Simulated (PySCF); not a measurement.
Isomers of C6H11OPS, from PBE0-D3(BJ)/def2-SVP geometry optimisation, gas phase (PySCF). One conformer each, no zero-point energy, no frequencies.

**Question.** Which isomer lies lowest at this level?
A. `[CH3:1]/[CH:2]=[CH:3]/[P@H:4](=[S:5])[CH2:6][C:7]([CH3:8])=[O:9]` with C2–C3–P4–S5 1°, C3–P4–C6–C7 -167°, P4–C6–C7–C8 -94°: A = 2130, B = 599.5, C = 517.0 MHz, dipole 4.53 D
B. `[CH3:1][C:2](=[O:3])[P:4]1[CH2:5][CH2:6][S:7][CH2:8][CH2:9]1` with C1–C2–P4–C5 -53°, C2–P4–C5–C6 -161°, P4–C5–C6–S7 69°, C5–C6–S7–C8 -62°, C6–S7–C8–C9 61°: A = 2338, B = 748.8, C = 632.7 MHz, dipole 2.25 D
C. `[CH3:1][S:2][CH2:3][P:4]1(=[O:5])[C:6]([CH3:7])=[C:8]1[CH3:9]` with C1–S2–C3–P4 46°, S2–C3–P4–O5 41°: A = 1933, B = 724.8, C = 650.0 MHz, dipole 5.09 D
D. `[CH3:1][O:2][C:3]1=[CH:4][CH2:5][P@@:6]([CH3:7])(=[S:8])[CH2:9]1` with C1–O2–C3–C4 -1°, C3–C4–C5–P6 17°, C4–C5–P6–C7 82°, C5–P6–C9–C3 22°, O2–C3–C9–P6 163°: A = 2792, B = 634.9, C = 625.8 MHz, dipole 5.57 D

**Answer.** D. That is `COC1=CC[P@@](C)(=S)C1`, 7.3 kcal/mol below the next.

| SMILES | mapped SMILES | E (Eh) | relative (kcal/mol) | relative (kJ/mol) | dipole (D) |
| --- | --- | --- | --- | --- | --- |
| COC1=CC[P@@](C)(=S)C1 | [CH3:1][O:2][C:3]1=[CH:4][CH2:5][P@@:6]([CH3:7])(=[S:8])[CH2:9]1 | -1048.97544 | 0.0 | 0.0 | 5.57 |
| CC(=O)P1CCSCC1 | [CH3:1][C:2](=[O:3])[P:4]1[CH2:5][CH2:6][S:7][CH2:8][CH2:9]1 | -1048.96374 | 7.3 | 30.7 | 2.25 |
| C/C=C/[P@H](=S)CC(C)=O | [CH3:1]/[CH:2]=[CH:3]/[P@H:4](=[S:5])[CH2:6][C:7]([CH3:8])=[O:9] | -1048.96282 | 7.9 | 33.1 | 4.53 |
| CSCP1(=O)C(C)=C1C | [CH3:1][S:2][CH2:3][P:4]1(=[O:5])[C:6]([CH3:7])=[C:8]1[CH3:9] | -1048.91034 | 40.9 | 170.9 | 5.09 |

As drawn, the highest has a three-membered ring and a P=O bond, which the lowest lacks.

Timing: 4 timed runs behind this (PBE0-D3(BJ)/def2-SVP geometry optimisation; inputs of 20 atoms) needed 2.2 to 7.3 min of wall time each, on one thread of Arm Neoverse N1 or Arm Neoverse V2 (where recorded). Some hosts were shared, so the times are rough.
